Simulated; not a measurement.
Pm3+, 58 electrons, occupied as [Xe] 4f4. Method: Dirac Kohn-Sham, BLYP, spin-unpolarised, spherical densities, point nucleus; open shells are shared between the two j in proportion to 2j + 1; computed with a radial shooting solver on a logarithmic mesh with Libxc functionals.

Normalised radial functions P(r) = r R(r) (large component), r in bohr:

```
   r/bohr * 5p1/2, o 5p3/2, + 4f5/2 (the largest magnitude, 1.03, reaches the edge; | marks zero, & curves that meet)
0.0009452                             &
 0.001092                             &
 0.001251                             &
 0.001444                             &
 0.001655                             &
 0.001896                             &
 0.002189                             &
 0.002508                             &
 0.002874                             &
 0.003319                             &
 0.003802                             &
 0.004391                             &
 0.005031                             &*
 0.005764                             &*
 0.006657                             &*
 0.007626                             +&
 0.008737                             +&
  0.01009                             +&
  0.01156                             +o*
  0.01335                             + &
   0.0153                             + &
  0.01752                             + o*
  0.02024                             +  &
  0.02319                             +  o*
  0.02678                             +   &
  0.03068                             +   o*
  0.03515                             +    &
  0.04059                             +    o*
  0.04651                             +     &
  0.05328                             +     &
  0.06154                             +    &
   0.0705                             |+  *o
  0.08142                             |+*o
  0.09328                             *&
   0.1069                           *o| +
   0.1234                         *o  |  +
   0.1414                      *o     |   +
    0.162                     *o      |    +
   0.1871                     &       |      +
   0.2143                     o*      |        +
   0.2475                        o*   |           +
   0.2836                           o *              +
   0.3249                             |  o*             +
   0.3753                             |      o *           +
   0.4299                             |          o*           +
   0.4965                             |           o*            +
   0.5688                             |         *o               +
   0.6517                             |    * o                   +
   0.7527                           * o                         +
   0.8623                   *  o      |                        +
   0.9879             * o             |                     +
    1.141       * o                   |                  +
    1.307     *o                      |               +
     1.51     &                       |            +
     1.73       o*                    |          +
    1.982          o *                |       +
    2.288               o*            |     +
    2.622                   o*        |   +
    3.004                       o*    |  +
    3.469                          &  |+
    3.974                           o*|+
     4.59                            o&
    5.259                             &
```

5p1/2: eigenvalue -51.370 eV, 3 radial nodes at r = 0.0959, 0.287, 0.726 bohr, <r> = 1.56 bohr, 90 % of the charge inside 2.27 bohr. 5p3/2: eigenvalue -47.709 eV, 3 radial nodes at r = 0.102, 0.301, 0.760 bohr, <r> = 1.64 bohr, 90 % of the charge inside 2.38 bohr. 4f5/2: eigenvalue -31.745 eV, 0 radial nodes, <r> = 0.933 bohr, 90 % of the charge inside 1.59 bohr.

Timing: the calculation behind this took 0.13 s of wall time on one thread (processor not recorded).
